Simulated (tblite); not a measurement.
Compound: C5H10GeO.
Atom-mapped SMILES: `[CH2:1]=[CH:2][CH2:3]/[CH:4]=[CH:5]\[O:6][GeH3:7]` (hydrogens: H8, H9 on C1; H10 on C2; H11, H12 on C3; H13 on C4; H14 on C5; H15, H16, H17 on Ge7)

Computed with GFN2-xTB (tblite), gas phase: L-BFGS steps from a force-field or distance-geometry start until the largest atomic force falls under 0.01 eV/Å.

Step 88: E = -591.8282 eV
```
atom  x, y, z in Å  |  force x, y, z in eV/Å
C1     -2.4670    1.4042    0.7226   -0.003   0.016  -0.007
C2     -2.1101    0.2737    0.1442    0.016  -0.019  -0.050
C3     -0.7579    0.0035   -0.4476    0.012   0.001   0.037
C4     -0.2604   -1.3541   -0.0560   -0.014  -0.004   0.061
C5      0.9536   -1.6731    0.3655    0.021  -0.027   0.012
O6      2.0529   -0.8908    0.5076    0.016  -0.048   0.006
Ge7     2.6986    0.5050   -0.3246   -0.068   0.012  -0.025
H8     -3.4522    1.5402    1.1370    0.012   0.027  -0.026
H9     -1.7967    2.2459    0.8007    0.015  -0.046   0.038
H10    -2.8201   -0.5412    0.0681    0.044   0.003  -0.001
H11    -0.0545    0.7723   -0.1141    0.028   0.056  -0.039
H12    -0.8309    0.0551   -1.5415   -0.047   0.018  -0.014
H13    -0.9890   -2.1493   -0.0979   -0.022  -0.024   0.016
H14     1.1684   -2.6926    0.6694    0.006  -0.027  -0.014
H15     2.1308    0.5689   -1.7133    0.024   0.041  -0.006
H16     4.1661    0.2162   -0.3112   -0.029   0.002   0.025
H17     2.3615    1.7281    0.4800   -0.012   0.018  -0.014
```

Step 89: E = -591.8302 eV
```
atom  x, y, z in Å  |  force x, y, z in eV/Å
C1     -2.4706    1.4069    0.7218   -0.007  -0.046  -0.050
C2     -2.1054    0.2760    0.1482    0.016   0.026  -0.021
C3     -0.7528    0.0056   -0.4432    0.019   0.005   0.051
C4     -0.2586   -1.3532   -0.0518   -0.013  -0.001   0.049
C5      0.9571   -1.6795    0.3598   -0.063  -0.031   0.018
O6      2.0595   -0.9036    0.4916    0.080  -0.016  -0.001
Ge7     2.6963    0.5036   -0.3282   -0.103   0.021  -0.053
H8     -3.4617    1.5399    1.1245    0.048   0.029  -0.012
H9     -1.8028    2.2487    0.7993    0.024   0.008   0.045
H10    -2.8119   -0.5411    0.0788    0.022  -0.031  -0.026
H11    -0.0445    0.7705   -0.1106    0.006   0.074  -0.033
H12    -0.8273    0.0599   -1.5371   -0.044   0.010  -0.006
H13    -0.9950   -2.1403   -0.0859   -0.026  -0.068   0.017
H14     1.1678   -2.6985    0.6674    0.005  -0.038  -0.020
H15     2.1390    0.5770   -1.7236    0.036   0.029   0.030
H16     4.1618    0.2197   -0.3002    0.006   0.003   0.020
H17     2.3421    1.7205    0.4781   -0.007   0.026  -0.008
```

Step 90: E = -591.8320 eV
```
atom  x, y, z in Å  |  force x, y, z in eV/Å
C1     -2.4754    1.4090    0.7194   -0.005  -0.018  -0.064
C2     -2.1017    0.2783    0.1517    0.022  -0.002   0.001
C3     -0.7477    0.0098   -0.4370    0.015   0.006   0.044
C4     -0.2580   -1.3507   -0.0451   -0.003  -0.010   0.026
C5      0.9598   -1.6870    0.3534   -0.070  -0.006   0.029
O6      2.0723   -0.9222    0.4723    0.042  -0.018  -0.028
Ge7     2.6948    0.5019   -0.3320   -0.093   0.010  -0.042
H8     -3.4706    1.5382    1.1132    0.060   0.035   0.005
H9     -1.8116    2.2542    0.7929    0.010   0.018   0.047
H10    -2.8017   -0.5449    0.0907    0.012  -0.030  -0.044
H11    -0.0373    0.7734   -0.1059   -0.010   0.071  -0.025
H12    -0.8252    0.0669   -1.5309   -0.026  -0.007  -0.001
H13    -1.0028   -2.1309   -0.0715    0.002  -0.066   0.024
H14     1.1632   -2.7068    0.6628    0.011  -0.036  -0.023
H15     2.1502    0.5825   -1.7328    0.034   0.021   0.042
H16     4.1619    0.2281   -0.2896    0.003   0.007   0.016
H17     2.3227    1.7122    0.4774   -0.004   0.023  -0.008
```

Step 91: E = -591.8336 eV
```
atom  x, y, z in Å  |  force x, y, z in eV/Å
C1     -2.4817    1.4137    0.7138    0.009  -0.008  -0.079
C2     -2.0989    0.2806    0.1573    0.019   0.000   0.040
C3     -0.7422    0.0133   -0.4243    0.013   0.006   0.014
C4     -0.2573   -1.3504   -0.0353    0.030  -0.010  -0.004
C5      0.9638   -1.6969    0.3460   -0.077   0.015   0.027
O6      2.0853   -0.9419    0.4515    0.002  -0.008  -0.048
Ge7     2.6910    0.5005   -0.3366   -0.041  -0.007  -0.004
H8     -3.4809    1.5435    1.0960    0.057   0.030   0.020
H9     -1.8212    2.2619    0.7847    0.002   0.021   0.043
H10    -2.7920   -0.5487    0.1027   -0.003  -0.024  -0.054
H11    -0.0310    0.7772   -0.0929   -0.033   0.043  -0.021
H12    -0.8226    0.0757   -1.5190    0.005  -0.028   0.024
H13    -1.0077   -2.1263   -0.0588    0.021  -0.050   0.035
H14     1.1641   -2.7192    0.6502    0.005  -0.024  -0.024
H15     2.1624    0.5855   -1.7422    0.018   0.018   0.032
H16     4.1611    0.2376   -0.2784   -0.026   0.018   0.012
H17     2.3008    1.7060    0.4742   -0.001   0.008  -0.012
```

Problem. Estimate the geometry and energy of step 92. (The exact step hangs on the optimiser's Hessian estimate; all steps are aligned on step 91, rigid shifts and turns removed.)

Solution. E = -591.8347 eV, largest force 0.066 eV/Å
```
atom  x, y, z in Å  |  force x, y, z in eV/Å
C1     -2.4833    1.4149    0.7111    0.017   0.012  -0.063
C2     -2.0997    0.2804    0.1592    0.020  -0.011   0.047
C3     -0.7420    0.0130   -0.4186    0.005   0.000  -0.009
C4     -0.2581   -1.3515   -0.0299    0.009  -0.007  -0.031
C5      0.9642   -1.6994    0.3447   -0.031   0.010   0.027
O6      2.0869   -0.9446    0.4453   -0.015  -0.015  -0.044
Ge7     2.6892    0.5013   -0.3381    0.004  -0.015   0.019
H8     -3.4827    1.5493    1.0890    0.034   0.024   0.028
H9     -1.8205    2.2610    0.7848    0.003   0.027   0.035
H10    -2.7915   -0.5497    0.1030   -0.013  -0.020  -0.053
H11    -0.0319    0.7798   -0.0899   -0.039   0.017  -0.018
H12    -0.8263    0.0755   -1.5135    0.028  -0.038   0.031
H13    -1.0079   -2.1290   -0.0548    0.028  -0.023   0.040
H14     1.1674   -2.7232    0.6433   -0.002  -0.009  -0.020
H15     2.1700    0.5898   -1.7452    0.001   0.016   0.011
H16     4.1602    0.2377   -0.2739   -0.041   0.023   0.009
H17     2.2991    1.7069    0.4722   -0.008   0.007  -0.009
```

The energy changes by -0.0011 eV. The first-order estimate −F·Δx gives -0.0015 eV and the mean of the old and new forces, exact on a quadratic surface, -0.0011 eV. The step makes an angle of 71° with the force vector and moves no atom by more than 0.009 Å.

What follows is the cost of the whole relaxation. Hardware: an Arm Neoverse V1 with one thread, shared host with 32 logical CPUs at a one-minute load of 7.7. Cost: 1.3 s wall.
